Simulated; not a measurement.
Cost against result

Saddle point of C₃H₆Cl₃Si, doublet (SiCl₃ ([Cl][Si]([Cl])[Cl]) + C₃H₆ (C=CC) → SiHCl₃ ([Cl][SiH]([Cl])[Cl]) + C₃H₅ ([CH2][CH][CH2]); bonds formed: H1–Si5; bonds broken: H1–C2), PBE0-D4/def2-TZVP structure:

```xyz
13
angstrom
H -0.4023 0.6543 0.4904
C -1.1351 -0.4891 0.1222
C -0.1833 -1.5272 -0.1596
C 0.3243 -1.7808 -1.3777
Si 0.5637 2.0103 0.8286
Cl 2.4415 1.3271 1.2746
Cl 0.6819 3.2442 -0.8023
Cl -0.1324 3.0921 2.4210
H -1.7353 -0.5829 1.0234
H -1.6694 -0.0641 -0.7253
H 0.1796 -2.1059 0.6861
H 0.0012 -1.2231 -2.2506
H 1.0656 -2.5548 -1.5308
```

Barriers are electronic and count from the start structure reached by relaxing down the imaginary mode. Spin–orbit coupling is left out.

Basis: as named in each row; cores frozen in the correlated methods; orbitals are unrestricted. B3LYP uses VWN-RPA correlation. Extrapolation: Hartree–Fock as exp(−7.88 √X), correlation as X^−2.97.

Times are rough, for one single point on 4 threads of a shared host (AMD EPYC 7R13), with one NVIDIA H100 (or a share of it) where marked.

The estimate by CCSD(T) at an estimated basis limit (MP2 extrapolated from triple and quadruple zeta, plus CCSD(T) − MP2 in triple zeta) is 16.49 kcal/mol.

| method | basis | time (s) | barrier (kcal/mol) | method less estimate |
| --- | --- | --- | --- | --- |
| HF | STO-3G | under 1 | 20.53 | 4.04 |
| PBE-D4 | STO-3G | 1 | 11.44 | -5.05 |
| SPW92 | def2-SVP | 2 | 9.12 | -7.37 |
| B3LYP-D4 | 6-31G | 3 | 15.96 | -0.53 |
| PBE-D4 | def2-SVP | 3 | 10.91 | -5.58 |
| PBE-D4 | def2-TZVPP | 4 (H100) | 10.62 | -5.87 |
| BLYP-D4 | def2-TZVPP | 4 (H100) | 11.29 | -5.21 |
| B97M-V | def2-TZVPP | 4 (H100) | 11.36 | -5.13 |
| PBE0-D4 | def2-TZVPP | 4 (H100) | 13.18 | -3.31 |
| PBE0-D4 | def2-SVP | 4 | 13.61 | -2.88 |
| wB97X-V | def2-TZVPP | 5 (H100) | 15.56 | -0.93 |
| wB97M-V | def2-TZVPP | 5 (H100) | 16.23 | -0.26 |
| B2PLYP | def2-TZVPP | 5 (H100) | 14.40 | -2.09 |
| SPW92 | def2-TZVPP | 6 (H100) | 8.84 | -7.65 |
| r2SCAN-D4 | def2-TZVPP | 6 (H100) | 11.44 | -5.06 |
| B3LYP-D4 | def2-TZVPP | 6 (H100) | 13.19 | -3.30 |
| r2SCAN0-D4 | def2-TZVPP | 6 (H100) | 13.53 | -2.96 |
| CAM-B3LYP-D4 | def2-TZVPP | 6 (H100) | 14.60 | -1.89 |
| BHLYP-D4 | def2-TZVPP | 6 (H100) | 15.78 | -0.71 |
| CCSD(T) | def2-SVP | 7 (H100) | 18.05 | 1.55 |
| MP2 | def2-QZVPP | 8 (H100) | 22.19 | 5.70 |
| RPA on PBE | def2-TZVPP | 8 (H100) | 17.27 | 0.78 |
| PBE-QIDH | def2-TZVPP | 10 (H100) | 16.35 | -0.14 |
| wB97M-V | def2-SVP | 13 | 16.46 | -0.03 |
| CCSD(T) | def2-TZVPP | 45 (H100) | 16.59 | 0.10 |

All methods are single points on the PBE0-D4 structures.

T1 diagnostic: at most 0.023. ⟨S²⟩ of the unrestricted Hartree–Fock references: 0.81 to 0.97 (a pure state has 0.75). The unrestricted reference is spin-contaminated, which hurts MP2 most.

Radical steps of this kind take place in plasma deposition and etching.

Labels in which every atom is bracketed show which atoms are joined, not bond orders.
